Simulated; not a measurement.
The numbers below are computed, except where a source is named.
Cd III, configuration [Kr] 4d9 5d1 (not the ground configuration).

Code: a radial shooting solver on a logarithmic mesh with Libxc functionals. Model: Dirac Kohn-Sham, BLYP, spin-unpolarised, spherical densities, finite nucleus; open shells fill j = l - 1/2 first; Fermi nuclear charge, rms radius 4.6087 fm.

Energy parts (eV):
part                       energy
total                 -152236.682
kinetic                159641.100
electron-nucleus      -368063.771
Hartree                 60386.506
exchange-correlation    -4200.518

Orbitals (lengths in bohr, moments of r in powers of bohr; r(max) is where P^2 peaks; r(90%) holds 90 % of the orbital's charge):
| orbital | occ. | eigenvalue (eV) | <1/r> | r(max) | r(90%) | <r^2> | small-component weight |
|---|---|---|---|---|---|---|---|
| 1s1/2 | 2 | -26541.34 | 50.64 | 0.01968 | 0.0546 | 0.001250 | 3.10e-02 |
| 2s1/2 | 2 | -3963.850 | 11.69 | 0.1114 | 0.203 | 0.02037 | 6.51e-03 |
| 2p1/2 | 2 | -3692.591 | 11.68 | 0.08595 | 0.182 | 0.01519 | 6.53e-03 |
| 2p3/2 | 4 | -3500.027 | 10.94 | 0.09030 | 0.189 | 0.01651 | 6.25e-03 |
| 3s1/2 | 2 | -761.8483 | 4.104 | 0.3241 | 0.528 | 0.1468 | 1.85e-03 |
| 3p1/2 | 2 | -653.1200 | 4.011 | 0.3104 | 0.527 | 0.1420 | 1.79e-03 |
| 3p3/2 | 4 | -618.7338 | 3.831 | 0.3204 | 0.542 | 0.1509 | 1.72e-03 |
| 3d3/2 | 4 | -426.1747 | 3.671 | 0.2640 | 0.526 | 0.1318 | 1.60e-03 |
| 3d5/2 | 6 | -419.1853 | 3.625 | 0.2669 | 0.531 | 0.1344 | 1.58e-03 |
| 4s1/2 | 2 | -133.9385 | 1.589 | 0.7945 | 1.27 | 0.8680 | 4.82e-04 |
| 4p1/2 | 2 | -98.9010 | 1.470 | 0.8268 | 1.37 | 0.9939 | 4.25e-04 |
| 4p3/2 | 4 | -92.9679 | 1.413 | 0.8514 | 1.42 | 1.059 | 4.03e-04 |
| 4d3/2 | 4 | -38.9672 | 1.115 | 0.9627 | 1.87 | 1.702 | 2.66e-04 |
| 4d5/2 | 5 | -38.1976 | 1.100 | 0.9726 | 1.89 | 1.744 | 2.60e-04 |
| 5s1/2 | 0 | -26.0003 | 0.5526 | 2.067 | 3.39 | 6.146 | 7.80e-05 |
| 5p1/2 | 0 | -18.8467 | 0.4658 | 2.394 | 4.01 | 8.509 | 5.69e-05 |
| 5p3/2 | 0 | -18.2398 | 0.4516 | 2.468 | 4.12 | 8.994 | 5.42e-05 |
| 5d3/2 | 1 | -9.6769 | 0.3030 | 3.702 | 6.14 | 19.84 | 2.79e-05 |
| 5d5/2 | 0 | -9.6180 | 0.3012 | 3.731 | 6.17 | 20.09 | 2.78e-05 |

The highest occupied level is 5d3/2 at -9.677 eV. The configuration is held as typed, so some empty levels lie below it. Summed over all electrons, <r^2> = 45.98 bohr^2, which gives a Langevin (diamagnetic) susceptibility term of -36.4 x 10^-6 cm^3/mol.

Run on one thread of a shared host, so times are rough (Arm Neoverse N1): 0.17 s of CPU time, 0.17 s wall, 14 iterations on 2254 mesh points.
